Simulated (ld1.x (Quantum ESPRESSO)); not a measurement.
Scattering properties, PAW potential for Po

Po (Z = 84), PAW, made with ld1.x (Quantum ESPRESSO) 7.5 (PBE, scalar-relativistic). Core [Xe] 4f14, reference 5d10 6s2 6p4. Waves: 6s (bound): rcut 2.00, rcutus 2.15 bohr; 6s channel at 2.05 Ry: rcut 2.00, rcutus 2.15 bohr; 6p (bound): rcut 1.85, rcutus 2.20 bohr; 6p channel at 4.05 Ry: rcut 1.85, rcutus 2.20 bohr; 5d (bound): rcut 1.35, rcutus 1.85 bohr; 5d channel at -1.3 Ry: rcut 1.35, rcutus 1.85 bohr. Local part: all-electron potential smoothed inside 1.95 bohr (lloc = -1). Core correction: a·sin(br)/r model core, default radius (ld1.x builds one for every PAW set, though the input has nlcc=.false.). Augmentation charge: BESSEL, radius 1.40 bohr.

The phase is arctan(r·u′/u) with u = r·R(r), unwrapped; energies in Ry, scanned from -4 to 5 Ry. A pole is an energy at which the radial function vanishes at the test radius. The pseudo phase is shifted by a multiple of π to meet the all-electron one at the reference energy, and phase errors are pseudo minus all-electron; the curves can meet again beyond the range given. Levels narrower than the energy grid can be missing from the lists of poles.

| channel | radius (bohr) | reference energy (Ry) | poles, all-electron | poles, pseudo | unbroken range about the reference energy with phases within 0.05 rad | phase error 1 Ry above the reference energy (rad) |
| --- | --- | --- | --- | --- | --- | --- |
| s | 2.40 | -1.24 | 0.31 | 0.31 | the whole range | -0.000 |
| p | 2.40 | -0.41 | 2.40 | 2.40 | the whole range | -0.001 |
| d | 2.40 | -2.44 | -2.29 | -2.29 | the whole range | +0.000 |

Phases in the d channel:

```
E (Ry)  all-electron  pseudo
 -4.00         1.334   1.334
 -3.52         1.301   1.301
 -3.04         1.221   1.221
 -2.56        -0.231  -0.231
 -2.08        -1.683  -1.683
 -1.60        -1.774  -1.774
 -1.12        -1.827  -1.827
 -0.64        -1.879  -1.879
 -0.16        -1.946  -1.946
  0.32        -2.044  -2.045
  0.80        -2.215  -2.217
  1.28        -2.566  -2.573
  1.76        -3.268  -3.288
  2.24        -3.949  -3.968
  2.72        -4.282  -4.295
  3.20        -4.445  -4.456
  3.68        -4.539  -4.549
  4.16        -4.601  -4.611
  4.64        -4.646  -4.656
```

Run time: the calculation behind this took 3.6 s (wall time) on one thread (processor not recorded).
